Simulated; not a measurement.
Two structures of C$_{2}$H$_{7}$AlClN, singlet, reached by relaxing down either side of one saddle point (PBE0-D4/def2-TZVP). Energies are electronic, without zero-point energy. Basis: def2-TZVPP and def2-QZVPP; cores frozen in the correlated methods. Extrapolation: Hartree–Fock as exp(−7.88 √X), correlation as X^−2.97. First:

Al1  (-1.109, 0.108, 0.280)
N2  (-0.089, -1.277, -0.100)
C3  (1.317, -1.302, -0.443)
C4  (-0.493, 1.944, 0.304)
H5  (0.567, 2.033, 0.058)
Cl6  (-3.118, -0.356, 0.722)
H7  (-0.496, -2.201, -0.091)
H8  (1.910, -1.884, 0.273)
H9  (1.496, -1.719, -1.441)
H10  (1.722, -0.287, -0.443)
H11  (-1.057, 2.550, -0.411)
H12  (-0.649, 2.392, 1.290)
(Å)

Second:

```
atom    x (Å)    y (Å)    z (Å)
 Al1  -1.0832   0.4262   0.6351
  N2   0.0395  -0.5523  -0.7025
  C3   1.2310  -1.2262  -0.1463
  C4  -0.9286   2.1943   0.4116
  H5   0.3179   0.1692  -1.3640
 Cl6  -1.8506  -1.1802   1.7842
  H7  -0.5210  -1.2232  -1.2210
  H8   0.9040  -1.9699   0.5792
  H9   1.8214  -1.7097  -0.9264
 H10   1.8408  -0.4825   0.3656
 H11  -0.3500   2.5963  -0.4187
 H12  -1.4212   2.9580   1.0032
```

Task: Which bonds change from the first to the second?

Result: C₂H₇AlClN ([CH3][NH][Al]([CH3])[Cl]) → CH₂AlCl ([CH2][Al][Cl]) + CH₅N ([CH3][NH2]) (still joined by a long Al–N bond); bonds formed: N2–H5; bonds broken: C4–H5; bonds weakened to dative contacts: Al1–N2.

Task: Give the saddle point's structure and its height above each. (Judge from chemistry; the value comes from the calculation.)

Result: The calculation gives: 72.40 kcal/mol above the first and 18.71 kcal/mol above the second (CCSD(T) at an estimated basis limit (MP2 extrapolated from triple and quadruple zeta, plus CCSD(T) − MP2 in triple zeta)).
```xyz
12
angstrom
Al -1.2296 0.2334 0.6679
N -0.0209 -0.5117 -0.6330
C 1.1599 -1.2249 -0.1588
C -0.6783 1.9160 0.1305
H 0.1491 0.7243 -0.5232
Cl -1.8397 -1.0798 2.1889
H -0.3374 -0.8626 -1.5282
H 0.9235 -2.2368 0.1782
H 1.9318 -1.2783 -0.9303
H 1.5812 -0.6814 0.6927
H -1.0443 2.2135 -0.8597
H -0.5953 2.7883 0.7752
```

No T1 diagnostic of these runs exceeds 0.013.

Labels in which every atom is bracketed show which atoms are joined, not bond orders.

For scale, one of the runs: CCSD(T)/def2-TZVPP, 275 basis functions, launched by `dft run in.yaml --threads 8 --pin off --events-out ev --progress --plain --max-ram 19148MiB`. The run took 2.1 min on 8 CPU threads of an Arm Neoverse V1 (shared host), with 7.3 GiB of host memory at its peak.
